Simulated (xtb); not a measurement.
(E)-1-chloro-1-fluoroprop-1-ene (C₃H₄ClF), SMILES C/C=C(\F)Cl. All values are semi-empirical tight-binding results from xtb (GFN2-xTB unless named), good for trends rather than for accurate numbers. Geometry optimised at GFN2-xTB.

Q: Estimate the properties. (Estimate from the structure and the level; the computed values follow.)

A: 
```
Quantity                                         Value
---------------------------------------  -------------
point group as xtb finds it                         Cs
orbital gap                                    4.76 eV
dipole moment                                   2.41 D
zero-point energy                        38.6 kcal/mol
G − E(el) at 298.15 K (modified RRHO)    20.1 kcal/mol
static polarisability (D4 model)            52.2 bohr³
solvation energy, GFN2-xTB/ALPB(water)   -2.1 kcal/mol
solvation energy, GFN2-xTB/ALPB(hexane)  -3.7 kcal/mol
```
